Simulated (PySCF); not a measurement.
## A survey of ¹⁵N NMR shifts

[PySCF 2.14.0 with density-fitted response routines: geometry: GFN2-xTB; PBE0/pcSseg-1 with gauge-including orbitals; averaged over atoms made equivalent by symmetry, fast rotation or ring inversion; no solvent; no relativistic terms; single conformer]

Shieldings were converted by a linear fit to measured shifts: ¹⁵N (scatter 6.3 ppm rms vs CH3NO2, solution or neat liquid). A few per cent of atoms miss by over 2 rms, more outside the fitted compound classes.

(1) Give the ¹⁵N shifts of `C/C=N\[Si@H](N)OCC`, `Cc1cnn(C)c1Cl`, `C1=CCCNCC1`.

(2) Order these by ¹⁵N shift, lowest first.
A. C=C[C@](C)(F)C(=S)NC
B. N[C@H]1C[C@@H]2C[C@@H]2C1
C. C=C1CC[C@@]1(C)N
D. C[C@@H]1C=NC[C@H](F)[C@@H]1S

## Answers

(1) 
| compound | environment | δ (ppm) |
| --- | --- | --- |
| [CH3:1]/[CH:2]=[N:3]\[Si@H:4]([NH2:5])[O:6][CH2:7][CH3:8] | N3: imine nitrogen | -32.0 |
| [CH3:1]/[CH:2]=[N:3]\[Si@H:4]([NH2:5])[O:6][CH2:7][CH3:8] | N5: nitrogen bonded to Si, 2 H | -374.4 |
| [CH3:1][c:2]1[cH:3][n:4][n:5]([CH3:6])[c:7]1[Cl:8] | N4: pyridine-type nitrogen of an azole | -74.1 |
| [CH3:1][c:2]1[cH:3][n:4][n:5]([CH3:6])[c:7]1[Cl:8] | N5: pyrrole-type ring nitrogen | -190.1 |
| C1=CCCNCC1 | amine nitrogen | -322.1 |

(2) B (-348.8 ppm, amine nitrogen), C (-328.4 ppm, amine nitrogen), A (-253.3 ppm, thioamide-type nitrogen), D (-64.7 ppm, imine nitrogen).

Run times: 7 timed runs behind this (PBE0/pcSseg-1 NMR shielding; inputs of 15 to 20 atoms) took 32 s to 1.8 min of wall time each (median 43 s), on one thread of various AMD EPYC, Arm Neoverse and Intel Xeon processors (where recorded). Some hosts were shared, so the times are rough.
